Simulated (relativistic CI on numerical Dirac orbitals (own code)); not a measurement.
## Electric-dipole lines of Rg105+

Method of calculation: Dirac-Coulomb-Breit CI, orbitals from a KLI potential per configuration, QED by a radiative potential, unscaled Slater integrals (own radial code, finite nucleus).

CI space (outside the closed core 1s2): 2s²2p², 2s2p³, 2p⁴, 2s²2p3s, 2s²2p3p, 2s²2p3d, 2p³3s, 2p³3p, 2s2p²3s, 2p³3d, 2s²2p4s, 2s2p²3p, 2s²2p4p, 2s²3s², 2s²2p4d, 2s2p²3d. Levels of other configurations are missing.

| λ vac (nm) | Lower | Upper | A (s⁻¹) | E lower (Ry) | E upper (Ry) |
| --- | --- | --- | --- | --- | --- |
| 0.03716 | 2s²2p² ³P1 [2] | 2s²2p3d ³P°1 [80] | 7.75e+15 | 784.38 | 3236.51 |
| 0.03718 | 2s²2p² ¹D2 [3] | 2s²2p3d ³F°3 [79] | 9.28e+15 | 785.05 | 3235.72 |
| 0.03719 | 2s²2p² ³P1 [2] | 2s²2p3d ³D°2 [78] | 4.64e+15 | 784.38 | 3235.00 |
| 0.03739 | 2s²2p² ³P0 [1] | 2s²2p3d ³D°1 [29] | 1.23e+16 | 0.00 | 2437.44 |
| 0.04079 | 2s²2p² ¹D2 [3] | 2s2p²3p ³D°3 [58] | 3.65e+15 | 785.05 | 3018.86 |
| 0.05361 | 2s²2p² ³P1 [2] | 2s²2p3d ³P°2 [37] | 7.40e+15 | 784.38 | 2484.06 |
| 0.05364 | 2s²2p² ¹D2 [3] | 2s²2p3d ³F°3 [36] | 8.20e+15 | 785.05 | 2484.06 |
| 0.05370 | 2s2p³ ³P°2 [4] | 2s2p²3d ³D3 [38] | 8.22e+15 | 825.61 | 2522.54 |
| 0.05403 | 2s2p³ ¹P°1 [5] | 2s2p²3d ³D2 [39] | 7.39e+15 | 837.73 | 2524.34 |
| 0.10771 | 2s²2p² ³P2 [6] | 2s2p³ ¹P°1 [25] | 1.45e+15 | 1578.90 | 2424.94 |
| 0.10801 | 2s2p³ ³P°2 [4] | 2p⁴ ³P2 [14] | 8.46e+14 | 825.61 | 1669.29 |
| 0.10830 | 2s²2p² ³P1 [2] | 2s2p³ ³S°1 [12] | 1.56e+15 | 784.38 | 1625.78 |
| 0.10842 | 2s²2p² ¹D2 [3] | 2s2p³ ¹D°2 [11] | 1.55e+15 | 785.05 | 1625.54 |
| 0.10878 | 2s²2p² ³P0 [1] | 2s2p³ ¹P°1 [5] | 1.12e+15 | 0.00 | 837.73 |
| 0.10907 | 2s2p³ ¹D°2 [11] | 2p⁴ ¹D2 [31] | 1.53e+15 | 1625.54 | 2461.02 |
| 0.10927 | 2s²2p² ³P2 [6] | 2s2p³ ³P°2 [24] | 8.32e+14 | 1578.90 | 2412.84 |
| 0.10959 | 2s2p³ ¹P°1 [5] | 2p⁴ ³P2 [14] | 8.11e+14 | 837.73 | 1669.29 |
| 0.14952 | 2s²2p3p ³D2 [26] | 2s²2p4d ³F°3 [68] | 8.63e+14 | 2428.02 | 3037.50 |
| 0.36987 | 2s2p²3s ⁵P1 [20] | 2s2p²3p ³P°2 [32] | 1.36e+14 | 2221.11 | 2467.48 |
| 0.37033 | 2s²2p3s ³P°1 [17] | 2s²2p3p ³D2 [26] | 1.36e+14 | 2181.95 | 2428.02 |

Terms are leading LS components. Brackets give the number of a level in order of energy, since labels repeat. The list gives strong lines, with weight on those to low levels, without lines whose two gauges differ by over a factor of 2.5, among the lowest 82 of 263 levels, so that lines to higher ones, which can be the strongest, are missing. Levels whose partners in the same complex of configurations lie outside the list can be far off, and so can their lines. Rates are taken at the computed energies, electric ones in the length gauge.

At this charge energies of transitions that change n are usually good to better than 1 %, and those within a shell (Δn = 0) to a few per cent.

Q: From the table, what is the radiative lifetime of 2p⁴ ³P2?

A: The listed rates from this level add up to about 1.66e+15 s⁻¹, 100 % of its decay; with all channels τ = 6.04e-16 s.

LS names give the leading component of a level, which can be under half, so a name can repeat, a term be missing and a line seem to break the LS rules.

The run behind this took 0.89 s of wall time on one thread (processor not recorded).
